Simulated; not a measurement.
Cost and result for the atomization energy of C₂H₄F₂Si (`FC1(F)C[SiH2]1`) (9 atoms, 9 bonds).

```xyz
9

F    -0.770    0.795    1.689
C     0.082    0.628    0.654
F     0.978    1.639    0.661
C    -0.568    0.346   -0.681
Si    0.493   -1.062   -0.034
H    -1.649    0.246   -0.655
H    -0.200    0.946   -1.508
H     1.815   -1.287   -0.650
H    -0.181   -2.251    0.524
```

Charge 0, multiplicity 1. All single points use the PBE0-D4/def2-TZVP geometry. Program: an electronic-structure code. All runs use 2 threads of an Arm Neoverse V2 on a shared host. Times are those of one run each, without the atoms' runs, and a repeat can differ threefold. Electronic energies, without spin–orbit coupling; frozen cores. CCSD(T)/CBS adds CCSD(T) − MP2 in def2-TZVPP to the MP2 limit, and its time is that of the two runs behind it. T1 = 0.013. HSE06 is the plane-wave form, built on full-range PBE exchange.

CCSD(T)/CBS is a level of theory with its own doubt, some kJ/mol a heavy atom from the limit and from the frozen cores, so smaller differences don't rank the functionals.

| level | functions | wall time |
| --- | --- | --- |
| LDA (SPW92)/def2-TZVPP | 222 | 1.8 s |
| PBE-D4/def2-TZVPP (with forces) | 222 | 3.7 s |
| PBE0-D4/def2-TZVPP | 222 | 4.2 s |
| BHLYP-D4/def2-TZVPP | 222 | 4.2 s |
| HSE06-D4/def2-TZVPP | 222 | 4.4 s |
| CCSD(T)/def2-SVP | 94 | 7 s |
| r2SCAN-D4/def2-TZVPP (with forces) | 222 | 8 s |
| PBE-QIDH/def2-TZVPP | 222 | 8.5 s |
| B97M-V/def2-TZVPP | 222 | 14 s |
| ωB97M-V/def2-TZVPP (with forces) | 222 | 16 s |
| MP2/def2-QZVPP | 418 | 30 s |
| CCSD(T)/def2-TZVPP | 222 | 3.2 min |
| CCSD(T)/CBS(def2) | – | 3.7 min |

Task: What atomization energy does each give, and how far from CCSD(T)/CBS? (An estimate is asked.)

Result: Computed: 
| level | atomization (kJ/mol) | difference from CCSD(T)/CBS | per bond |
| --- | --- | --- | --- |
| LDA (SPW92)/def2-TZVPP | 3842.8 | 582.2 | 64.7 |
| PBE-D4/def2-TZVPP (with forces) | 3367.8 | 107.2 | 11.9 |
| PBE0-D4/def2-TZVPP | 3282.1 | 21.5 | 2.4 |
| BHLYP-D4/def2-TZVPP | 3130.7 | -129.9 | -14.4 |
| HSE06-D4/def2-TZVPP | 3285.1 | 24.5 | 2.7 |
| CCSD(T)/def2-SVP | 3076.3 | -184.3 | -20.5 |
| r2SCAN-D4/def2-TZVPP (with forces) | 3288.7 | 28.1 | 3.1 |
| PBE-QIDH/def2-TZVPP | 3245.8 | -14.8 | -1.6 |
| B97M-V/def2-TZVPP | 3279.4 | 18.8 | 2.1 |
| ωB97M-V/def2-TZVPP (with forces) | 3280.7 | 20.1 | 2.2 |
| MP2/def2-QZVPP | 3303.4 | 42.8 | 4.8 |
| CCSD(T)/def2-TZVPP | 3168.2 | -92.4 | -10.3 |
| CCSD(T)/CBS(def2) | 3260.6 | 0.0 | 0.0 |

The D4 term adds +26.4 kJ/mol with B3LYP and +13.5 kJ/mol with PBE0; it sums over pairs of atoms, weighted by their polarisabilities, and B3LYP, whose exchange is more repulsive, gets the larger term. In def2-TZVPP, CCSD(T) changes the Hartree–Fock value by +865.6 kJ/mol (the triples alone add +58.5 kJ/mol) and MP2 changes it by +945.9 kJ/mol; breaking electron pairs costs correlation energy, which Hartree–Fock lacks. From BLYP to BHLYP (50 % exact exchange), in def2-TZVPP and without D4, the atomization energy moves by −116.1 kJ/mol: exact exchange takes away binding that semilocal exchange gives to molecules.

B3LYP here is the variant with VWN-RPA as its local correlation; programs differ in this.
